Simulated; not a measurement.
Values are calculated unless marked as measured or tabulated.
The californium ion Cf28+, configuration [Xe] 4f14 5d2 (the NIST ground configuration). Code: a radial shooting solver on a logarithmic mesh with Libxc functionals. Model: non-relativistic Kohn-Sham, LB94 model potential, spin-polarised, spherical densities, point nucleus; open shells are filled with parallel spins first (spin-orbit coupling, left out, can overturn this in heavy ions); relativity is left out, which matters for an element this heavy.

Radial electron density D(r) = 4 pi r^2 rho(r):

r (bohr)  D(r) (e/bohr)   spin D(r)
0.001133          8.797  -0.0000326
0.001475          13.95  -0.0000517
0.001921          21.67  -0.0000803
0.002501          32.81   -0.000121
0.003256          48.00   -0.000178
0.00424           67.20   -0.000248
0.005521          88.93   -0.000323
0.00719           109.6   -0.000374
0.009362          124.0   -0.000295
0.01219           127.7    0.000294
0.01587           122.4     0.00280
0.02067           119.5      0.0120
0.02691           133.5      0.0420
0.03505           163.6       0.125
0.04563           183.9       0.310
0.05942           173.2       0.603
0.07737           158.0       0.831
0.1007            173.1       0.638
0.1312            177.2      0.0918
0.1708            136.2       0.264
0.2224            122.9        1.41
0.2896            133.9        1.25
0.3771            89.73     -0.0135
0.4911            42.19        1.78
0.6395            28.33        4.30
0.8327            12.92        2.82
1.084             2.069       0.593
1.412           0.08871      0.0340
1.838         0.0007608    0.000395

D(r) has 4 maxima, at r = 0.0116, 0.0475, 0.118, 0.276 bohr, and minima at 0.0195, 0.0780, 0.205 bohr, inside which lie 1.90, 11.42, 31.18 electrons.

The run behind this took 0.28 s of wall time on one thread (processor not recorded).
